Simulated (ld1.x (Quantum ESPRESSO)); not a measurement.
Cutoff test, bromine (Br), TM

Br (Z = 35), norm-conserving Troullier–Martins (Kleinman–Bylander form), made with ld1.x (Quantum ESPRESSO) 7.5 (LDA (PZ), scalar-relativistic). Core [Ar], reference 3d10 4s2 4p4 (charge +1). Waves: 4s (bound): rc 1.15 bohr; 3d (bound): rc 0.80 bohr; 4p (bound): rc 1.55 bohr. Local part: the p channel. Core correction: none.

The pseudo-atom Hamiltonian at the reference potential is diagonalised in spherical Bessel functions j_l(qr) that vanish at 20 bohr, with q² up to the cutoff. All-electron valence levels (Ry): 4s -2.2485, 3d -5.7477, 4p -1.2962.

Task: How do the lowest levels (Ry) of each channel move with the cutoff, and are there ghosts?

Result:

```json
{"cutoff (Ry)": "8", "s #1": "-1.9449", "d #1": "-0.2817", "p #1": "-1.2737", "f #1": "-0.0469", "f #2": "0.0528", "Σ f·Δε (mRy)": "55349.3"}
{"cutoff (Ry)": "18", "s #1": "-2.1310", "d #1": "-0.2972", "p #1": "-1.2854", "f #1": "-0.0469", "f #2": "0.0528", "Σ f·Δε (mRy)": "54775.2"}
{"cutoff (Ry)": "35", "s #1": "-2.1842", "d #1": "-0.3001", "p #1": "-1.2957", "f #1": "-0.0469", "f #2": "0.0528", "Σ f·Δε (mRy)": "54597.7"}
{"cutoff (Ry)": "55", "s #1": "-2.2398", "d #1": "-0.3145", "p #1": "-1.2960", "f #1": "-0.0469", "f #2": "0.0528", "Σ f·Δε (mRy)": "54341.9"}
{"cutoff (Ry)": "90", "s #1": "-2.2441", "d #1": "-0.4729", "p #1": "-1.2962", "f #1": "-0.0469", "f #2": "0.0528", "Σ f·Δε (mRy)": "52748.9"}
{"cutoff (Ry)": "140", "s #1": "-2.2476", "d #1": "-2.9091", "p #1": "-1.2962", "f #1": "-0.0469", "f #2": "0.0528", "Σ f·Δε (mRy)": "28379.2"}
{"cutoff (Ry)": "230", "s #1": "-2.2483", "d #1": "-5.4597", "p #1": "-1.2962", "f #1": "-0.0469", "f #2": "0.0528", "Σ f·Δε (mRy)": "2872.5"}
{"cutoff (Ry)": "400", "s #1": "-2.2484", "d #1": "-5.7469", "p #1": "-1.2962", "f #1": "-0.0469", "f #2": "0.0528", "Σ f·Δε (mRy)": "0.0"}
```

Result: no extra level below or beside the all-electron valence levels (s, d, p, f tested); 10 mRy is reached at over 300 Ry and 1 mRy at over 300 Ry.

7 of 9 tests not solved or not reliable.

Cost: the calculation behind this took 2.5 s of wall time on one thread (processor not recorded).
